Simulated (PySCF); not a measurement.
Si(Cl)2(H)(SeH) (Cl₂H₂SeSi), SMILES Cl[SiH](Cl)[SeH]. Atoms are numbered in the order given.

```xyz
6

Si    -0.4527     0.2480     0.5732
Cl    -2.0349    -0.8201    -0.2130
Cl    -0.5369     2.2123    -0.0692
Se     1.4212    -0.8112    -0.1695
H     -0.5677     0.2698     2.0474
H      2.3053     0.1725     0.4903
```

Geometry optimised at B3LYP-D3(BJ)/def2-SVP. The structure was generated by enumeration, and PubChem lists no compound with its InChIKey, so it may never have been made. One conformer was computed; it need not be the lowest.

These are M06-2X/def2-TZVP (PySCF) values and carry that method's errors.

ESP charges are fitted to the potential on shells at 1.4 to 2.0 van der Waals radii. Atomic charges (e):

```
atom    IAO  Mulliken  meta-Löwdin  ESP fit
----  -----  --------  -----------  -------
Si1    0.87      0.49         0.77    -0.07
Cl2   -0.31     -0.20        -0.28     0.00
Cl3   -0.31     -0.20        -0.29    -0.06
Se4   -0.19     -0.26        -0.19    -0.12
H5    -0.12      0.02        -0.09     0.09
H6     0.06      0.15         0.08     0.16
```

Computed Mayer and Wiberg (Löwdin basis) orders of the bonds:
```tsv
bond	Mayer	Wiberg
Si1–Cl2	1.19	1.84
Si1–Cl3	1.19	1.84
Si1–Se4	1.14	1.63
Si1–H5	0.93	0.94
Se4–H6	0.94	1.00
```
